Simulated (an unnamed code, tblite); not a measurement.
Cost and result up the ladder for Ni(bpy)Br2 (C₁₀H₈Br₂N₂Ni) (23 atoms). The state is a singlet with charge 0. Geometry: r2SCAN-D4/def2-SVP.

```xyz
23

Ni    1.1237   -1.0779    1.6139
N    -0.4500   -1.3345    0.5466
C    -1.2995   -2.3807    0.5857
C    -2.4201   -2.4696   -0.2342
C    -2.6913   -1.4418   -1.1408
C    -1.8201   -0.3576   -1.1883
C    -0.7100   -0.3282   -0.3364
C     0.2684    0.7517   -0.2964
C     0.2202    1.8922   -1.1063
C     1.2111    2.8616   -0.9838
C     2.2264    2.6555   -0.0464
C     2.2175    1.5003    0.7290
N     1.2615    0.5561    0.6176
H    -1.0407   -3.1574    1.3127
H    -3.0685   -3.3449   -0.1525
H    -3.5637   -1.4830   -1.7979
H    -1.9965    0.4657   -1.8823
H    -0.5900    2.0152   -1.8267
H     1.1908    3.7590   -1.6074
H     3.0303    3.3817    0.0935
H     2.9879    1.2899    1.4780
Br    3.0206   -0.6886    2.8634
Br    0.8918   -3.0644    2.7590
```

The unnamed code on 8 threads of Intel Xeon 6975P-C on a shared host; xTB runs through tblite. Times are rough, summed over both states, and most runs start from the orbitals of an earlier one. No level here is sound enough to serve as a yardstick. The other state is a triplet at its own geometry.

The xTB rows come from tblite. Single mean-field runs in def2-TZVP are fitted with def2-universal-jkfit.

Run but left out: HF/def2-SVP, MP2/def2-SVP (singlet: restricted singlet, unstable towards broken spin symmetry); BHLYP-D4/def2-TZVP (singlet: restricted singlet, unstable in another Hartree–Fock run and untested here).

xTB has no spin-polarisation term.

```csv
level,functions,wall time,triplet − singlet (eV),remarks
GFN2-xTB,83,–,0.60,–
GFN1-xTB,91,–,0.75,–
PBE-D4/def2-TZVP,561,17 s,0.26,restricted SCF unstable in HF (singlet)
r2SCAN-D4/def2-TZVP (with forces),561,32 s,-0.31,restricted SCF unstable in HF (singlet)
PBE0-D4/def2-TZVP,561,81 s,-0.55,restricted SCF unstable in HF (singlet)
```
